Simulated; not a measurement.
The numbers below are computed, except where a source is named.
Kr I, configuration [Ar] 3d8 4s2 4p6 5p2 (not the ground configuration). Code: a radial shooting solver on a logarithmic mesh with Libxc functionals. Model: Dirac Kohn-Sham, LDA (Slater exchange, Perdew-Wang correlation), spin-unpolarised, spherical densities, point nucleus; open shells fill j = l - 1/2 first.

Spin-orbit splittings of the eigenvalues, e(l+1/2) - e(l-1/2), with zeta = 2 splitting/(2l+1) and mean radii in bohr:

| shell | occ. | splitting (eV) | zeta (eV) | <r> j=l-1/2 | <r> j=l+1/2 |
|---|---|---|---|---|---|
| 2p | 6 | 53.69 | 35.79 | 0.1575 | 0.1614 |
| 3p | 6 | 8.332 | 5.555 | 0.5220 | 0.5318 |
| 3d | 8 | 1.438 | 0.5753 | 0.5238 | 0.5271 |
| 4p | 6 | 1.010 | 0.6735 | 1.591 | 1.622 |
| 5p | 2 | 0.07298 | 0.04866 | 5.437 | 5.527 |

The run behind this took 0.08 s of wall time on one thread (processor not recorded).
